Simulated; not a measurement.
Consider the ligand exchange at a Ge–C bond: `C=N[CH](F)[GeH3]` + `CC(=O)O` → `CC(=O)[O][GeH3]` + `C=NCF`.

Program: an electronic-structure code. Geometries: PBE0-D4/def2-TZVP. ΔE: electronic, gas phase. CCSD(T)/CBS is the MP2 limit (def2-TZVPP, def2-QZVPP) plus CCSD(T) − MP2 in def2-TZVPP, frozen cores. Functionals use def2-TZVPP. B3LYP here is the variant with VWN-RPA as its local correlation; programs differ in this. For Ge outer-core shells are correlated without core-valence functions, which leaves a few kJ/mol of doubt a bond. Scalar relativity is left out up to krypton. One conformer a species, not always the lowest.

```tsv
level	ΔE (kcal/mol)	difference from CCSD(T)/CBS
PBE-D4	-15.6	2.3
r2SCAN-D4	-17.9	0.0
PBE0-D4	-16.7	1.2
B3LYP-D4	-18.0	-0.1
ωB97X-V	-18.7	-0.8
ωB97M-V	-18.0	-0.1
B2PLYP	-19.0	-1.1
PBE	-15.8	2.1
r2SCAN	-17.9	0.0
PBE0	-16.8	1.1
B3LYP	-18.3	-0.4
HF/def2-TZVPP	-22.8	-4.9
MP2/def2-TZVPP	-18.8	-0.9
SCS-MP2/def2-TZVPP	-19.8	-1.9
CCSD/def2-TZVPP	-19.0	-1.1
CCSD(T)/def2-TZVPP	-18.7	-0.8
HF/def2-QZVPP	-23.1	-5.2
MP2/def2-QZVPP	-18.4	-0.5
SCS-MP2/def2-QZVPP	-19.4	-1.5
HF/CBS(def2)	-23.1	-5.2
MP2/CBS(def2)	-17.9	0.0
CCSD/CBS(def2)	-18.1	-0.2
CCSD(T)/CBS	-17.9	0
```

Largest T1 diagnostic among the species: 0.015.

From PBE to PBE0 (25 % exact exchange), in def2-TZVPP and without D4, ΔE moves by −1.1 kcal/mol. In def2-TZVPP, CCSD(T) changes the Hartree–Fock value by +4.1 kcal/mol (the triples alone add +0.3 kcal/mol) and MP2 changes it by +4.0 kcal/mol.

CCSD(T)/CBS has its own doubt, a few kJ/mol and more with outer-core shells, so smaller differences from it don't rank the levels.

Wall times of runs on species here (8 to 11 atoms): PBE-D4/def2-TZVPP single point (4 runs), 1.1 to 2.8 s each; r2SCAN-D4/def2-TZVPP single point (4 runs), 1.6 to 6 s each; MP2/def2-QZVPP single point (4 runs), 8.5 to 30 s each; PBE0-D4/def2-TZVP vibrational analysis (3 runs), 43 s to 3.2 min each. They ran on 2 to 4 threads of various Arm Neoverse and Intel Xeon processors (where recorded). Some hosts were shared with other jobs. The program was a development build.
